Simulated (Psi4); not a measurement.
The Psi4 input:
```
memory 2 GB

molecule mol {
1 1
C     1.466451   -0.103800    0.026186
B     0.000000    0.000000   -0.000000
C    -1.466451    0.103800   -0.026186
H     1.842185   -0.954529   -0.554860
H     1.962208    0.784280   -0.383778
H     1.864918   -0.231041    1.039875
H    -1.958855   -0.698401    0.536436
H    -1.877252    0.056299   -1.041823
H    -1.833204    1.043393    0.404150
}

set {
  basis sto-3g
  reference rhf
}

energy('dlpno-mp2')
print_variables()
```

Q: What is the computed nuclear repulsion energy (DLPNO-MP2/STO-3G (Psi4))?

A: 61.2497 Eh

Q: Estimate the number of basis functions that DLPNO-MP2/STO-3G returns for this input.

A: 21

Q: What is the computed total energy (DLPNO-MP2/STO-3G)?

A: -102.5819 Eh

Q: Predict the MP2 correlation energy from DLPNO-MP2/STO-3G.

A: -0.1353 Eh
